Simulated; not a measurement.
Question: These are the eigenvalues of the occupied orbitals of an atom or ion with whole-number occupations (hartree). Calculated with a radial shooting solver on a logarithmic mesh with Libxc functionals: scalar-relativistic Kohn-Sham, SCAN, spin-polarised, spherical densities, finite nucleus; meta-GGA in the generalised Kohn-Sham scheme; Fermi nuclear charge, rms radius of each element as measured or else 0.836 A^(1/3) + 0.57 fm.

| orbital | eigenvalue |
|---|---|
| 1s up | -3735.722 |
| 1s down | -3735.721 |
| 2s up | -691.5474 |
| 2s down | -691.5274 |
| 2p up | -585.9414 |
| 2p down | -585.9207 |
| 3s up | -177.3799 |
| 3s down | -177.3702 |
| 3p up | -147.4703 |
| 3p down | -147.4579 |
| 3d up | -119.1708 |
| 3d down | -119.1499 |
| 4s up | -49.41455 |
| 4s down | -49.37851 |
| 4p up | -39.56871 |
| 4p down | -39.53618 |
| 4d up | -28.85022 |
| 4d down | -28.81158 |
| 4f up | -17.25962 |
| 4f down | -17.21515 |
| 5s up | -16.23861 |
| 5s down | -16.03177 |
| 5p up | -13.22158 |
| 5p down | -12.99316 |
| 5d up | -9.72788 |
| 5d down | -9.49767 |

Which element is it, and in what charge state? The configuration may be excited. Open shells, if any, are filled with parallel spins first.

Answer: Z = 87, francium, charge +13: Fr13+ in [Xe] 4f14 5d6. The list shows which subshells hold electrons but not how many an open one holds; the 1s level, -3735.7 hartree, gives Z - s = 86.4 by -(Z - s)^2/2, which with screening and relativity narrows Z to a few neighbours, and the depths of the outer levels then fix element, charge and occupations together.

Run time: the run behind this took 0.27 s of wall time on one thread (processor not recorded).
